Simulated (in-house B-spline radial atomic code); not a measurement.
## How G0W0 and RPA depend on the start: Fr-

Configuration [Rn] 7s2. Computed with an all-electron radial atomic-structure program (B-spline basis): all electrons, scalar-relativistic (spin-free one-electron X2C), finite nucleus, each spin shell either full or empty, empty states to l = 9 with an (l + 1/2)⁻⁴ tail; G0W0 by contour deformation at full frequency.

The anion's configuration is assumed.

Without the two-electron picture change, the correlation of inner shells comes somewhat too large for so heavy an element.

| start | mean-field 7s (eV) | G0W0 (eV) | QP weight | RPA correlation (Eh) |
| --- | --- | --- | --- | --- |
| Hartree-Fock | -0.252 | ? | ? | ? |
| LC-wPBE | -0.619 | -0.652 | 0.904 | -7.6223 |
| wB97X | -0.632 | ? | ? | ? |
| CAM-B3LYP | -0.091 | -0.515 | 0.779 | -7.625 |

(1) What G0W0 level, weight and RPA correlation energy follow from the wB97X start?

(2) What G0W0 level, weight and RPA correlation energy follow from the Hartree-Fock start?

(3) How much of the dependence on the start does G0W0 remove?

## Answers

(1) G0W0 level -0.600 eV, weight 0.904, RPA correlation -7.5954 hartree.

(2) G0W0 level -0.637 eV, weight 0.835, RPA correlation -7.2928 hartree.

(3) The mean-field levels span 0.542 eV and the G0W0 levels 0.137 eV.

Run times: 4 timed runs behind this took 34 to 42 s of wall time each, on one thread (processor not recorded).
